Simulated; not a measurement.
Isolated molecules relaxed with PBE0-D4/def2-TZVP; ΔE leaves out vibrations. CBS: MP2 limit from def2 TZ/QZ plus the TZ coupled-cluster correction, frozen cores. Functionals use def2-TZVPP. B3LYP here is the variant with VWN-RPA as its local correlation; programs differ in this. HSE06 is defined as in plane-wave codes. One conformer a species, not always the lowest.

Consider the formal exchange of groups at a B–C bond: `CBP` + `C#CCOC` → `C#CBP` + `CCOC`.

Question: Is it downhill or uphill in electronic energy at CCSD(T)/CBS, and by how much? (Best estimate.)

Answer: The calculation gave: Downhill: ΔE = -10.9 kcal/mol.

Question: What do these levels give: LDA (SPW92), HSE06-D4, ωB97X-V, PBE0, B3LYP, BHLYP, RPA@PBE/def2-TZVPP, HF/def2-SVP, HF/def2-TZVPP, SCS-MP2/def2-TZVPP, CCSD(T)/def2-TZVPP, HF/CBS(def2)? (An estimate is asked.)

Answer: the program gave: LDA (SPW92) -10.2, HSE06-D4 -10.5, ωB97X-V -9.9, PBE0 -10.4, B3LYP -11.3, BHLYP -11.0, RPA@PBE/def2-TZVPP -11.4, HF/def2-SVP -10.8, HF/def2-TZVPP -10.9, SCS-MP2/def2-TZVPP -11.1, CCSD(T)/def2-TZVPP -10.9, HF/CBS(def2) -10.9 kcal/mol.

Largest T1 diagnostic among the species: 0.017.

Leaving LDA and LC-ωPBE aside and taking each functional with its dispersion term where it has one, the values, not all of them listed here, spread over 2.0 kcal/mol, from BLYP-D4 to ωB97X-V. From BLYP to BHLYP (50 % exact exchange), in def2-TZVPP and without D4, ΔE moves by +0.9 kcal/mol.

Wall-clock times of runs on species here (8 to 12 atoms): LC-wPBE/def2-TZVPP single point (3 runs), 2 to 2.4 s each; CCSD(T)/def2-SVP single point (4 runs), 1.4 to 9.5 s each; wB97X-V/def2-TZVPP single point (4 runs), 5.5 to 14 s each; PBE0-D4/def2-TZVP vibrational analysis (4 runs), 62 s to 5.2 min each. They ran on 2 to 4 threads of Arm Neoverse V1 or Intel Xeon Platinum 8375C (where recorded). Some hosts were shared, and the program was a development build.
